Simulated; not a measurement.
Total energies of `c1cc2sc(-c3cc4sc(-c5cc6sc(-c7cc8sc(-c9cc%10sc(-c%11cc%12sc(-c%13cc%14sc(-c%15cc%16sccc%16s%15)cc%14s%13)cc%12s%11)cc%10s9)cc8s7)cc6s5)cc4s3)cc2s1` from the program at PBE-D4/def2-SVP, gas phase (1 Eh = 27.2114 eV = 2625.5 kJ/mol). The reference geometry is relaxed at PBE-D4/def2-SVP.

```csv
state,geometry,energy (Eh)
charge 0 singlet,reference,-8202.98357
charge 1 doublet,reference,-8202.78895
charge -1 doublet,reference,-8203.06538
free C atom (triplet),–,-37.75124
free S atom (triplet),–,-397.80063
free H atom (doublet),–,-0.49863
```

Single mean-field runs in def2-SVP are fitted with def2-universal-jkfit.

Q: Work out the vertical ionisation energy to the doublet.

A: E(charge 1 doublet) − E(charge 0 singlet) = -8202.78895 − (-8202.98357) = 0.19462 Eh = 5.30 eV. For comparison, −ε of the highest occupied level is 4.34 eV at this level, 0.96 eV less.

Q: Work out the vertical electron affinity, to the doublet.

A: E(charge 0 singlet) − E(charge -1 doublet) = -8202.98357 − (-8203.06538) = 0.08181 Eh = 2.23 eV. The basis lacks diffuse functions, which makes affinities too small.

Q: Give the fundamental gap IE − EA, the Mulliken electronegativity (IE + EA)/2 and the hardness (IE − EA)/2.

A: From the values in Eh: IE − EA = 0.19462 − 0.08181 = 0.11281 Eh = 3.07 eV; (IE + EA)/2 = 3.76 eV; (IE − EA)/2 = 1.53 eV. The HOMO–LUMO gap of the same run is 1.26 eV, 1.81 eV smaller than the fundamental gap.

Q: What is the binding energy per atom against free atoms?

A: Atoms: 48 × (-37.75124) + 16 × (-397.80063) + 18 × (-0.49863) = -8185.84494 Eh. Binding: -8185.84494 − (-8202.98357) = 17.13863 Eh = 466.37 eV, or 5.69 eV for each of 82 atoms (no zero-point energy, no counterpoise term).

Time and hardware: 3 timed runs behind this (PBE-D4/def2-SVP single point; inputs of 82 atoms) took 9.5 to 12 s of wall time each, on one NVIDIA H100 GPU, with 11 threads of AMD EPYC 7R13. Launch command: `dft run in.yaml --threads 11 --pin off --events-out ev --progress --plain --max-ram 174080MiB --backend cuda --devices 0, --max-vram 75GiB`. The hosts were shared, and the program was a development build.
